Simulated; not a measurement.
Input for the program:
Input:
```yaml
crystal:
  periodic: [false, false, false]
  atoms:
    - {symbol: F, position_ang: [1.28249365, -1.06843622, -0.11172530]}
    - {symbol: Ge, position_ang: [-0.00000000, -0.00000000, -0.00000000]}
    - {symbol: F, position_ang: [0.58041552, 1.56903814, 0.00809899]}
    - {symbol: F, position_ang: [-1.01772117, -0.21135552, -1.31087792]}
    - {symbol: F, position_ang: [-0.84518800, -0.28924641, 1.41450423]}
basis:
  gaussian:
    orbitals: cc-pVTZ
hamiltonian:
  xc: pbe0
```

**Question.** Estimate the number of basis functions that PBE0/cc-pVTZ returns for this input.

**Answer.** 163

**Question.** What total energy does PBE0/cc-pVTZ give?

**Answer.** -67377.6166 eV
